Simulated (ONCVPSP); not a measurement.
# Al (Z = 13): ONCV pseudisation with PBE, scalar-relativistic reference atom.

* Element: Al (Z = 13)
* Generator: ONCVPSP 4.0.1
* Type: optimised norm-conserving Vanderbilt (ONCV)
* Functional: PBE
* Relativity: scalar-relativistic
* Frozen core: [Ne]
* Valence charge: 3
* Reference configuration: 3s1.5 3p1.5
* Partial waves: 3s: rc 1.55 bohr, ncon 4, nbas 7, qcut 3.3 1/bohr, 2 projectors, debl 1.7 Ha; 3p: rc 2.45 bohr, ncon 5, nbas 9, qcut 3.2 1/bohr, 3 projectors, debl 3.7 Ha; d scattering state at 0.09 Ha: rc 2.35 bohr, ncon 4, nbas 7, qcut 4.4 1/bohr, 2 projectors, debl 3.9 Ha
* Local potential: polynomial inside 1.25 bohr (lpopt 4, dvloc0 3 Ha)
* Core correction: none

All-electron outer shells of the reference configuration (PBE, scalar-relativistic, ld1.x):

```
shell  level (eV)  outermost node (bohr)  outermost maximum (bohr)
   2s     -109.10                   0.16                      0.50
   2p      -70.57                      –                      0.43
   3s       -8.18                   0.80                      2.09
   3p       -3.04                   0.82                      2.61
```

Q: Does the generator finish with these settings?

A: No. ONCVPSP 4.0.1 stopped with "optimize: ERROR ps0norm > uunorm, code will stop": the continuity conditions at rc already need more norm inside rc than the all-electron wave has, so norm conservation cannot be met. It happened in the s channel.

Timing: the ONCVPSP run behind this lasted 0.17 s of wall time on one thread (processor not recorded).
